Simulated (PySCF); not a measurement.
AsF₃, SMILES F[As](F)F. Atoms are numbered in the order given.

```xyz
4

F      1.2916    -0.7457    -0.4882
As     0.0000     0.0000     0.3994
F      0.0000     1.4914    -0.4882
F     -1.2916    -0.7457    -0.4882
```
Charge 0, spin multiplicity 1.

Geometry: B3LYP-D3(BJ)/def2-SVP.

Calculation: B3LYP/def2-TZVPD run with PySCF.

Mulliken values depend strongly on the basis, most of all with diffuse functions as here. ESP charges are fitted to the potential on shells at 1.4 to 2.0 van der Waals radii. Atomic charges (e):

```json
[
 {"atom": "F1", "ESP fit": "-0.20", "meta-Löwdin": "-0.48", "Mulliken": "-0.37", "IAO": "___"},
 {"atom": "As2", "ESP fit": "0.61", "meta-Löwdin": "1.44", "Mulliken": "1.10", "IAO": "___"},
 {"atom": "F3", "ESP fit": "-0.21", "meta-Löwdin": "-0.48", "Mulliken": "-0.37", "IAO": "___"},
 {"atom": "F4", "ESP fit": "-0.20", "meta-Löwdin": "-0.48", "Mulliken": "-0.37", "IAO": "___"}
]
```

Problem. What belongs in the gaps? (The exact figures need the calculation; the answer reports its results.)

Solution. 
- F1, IAO: -0.50
- As2, IAO: 1.49
- F3, IAO: -0.50
- F4, IAO: -0.50
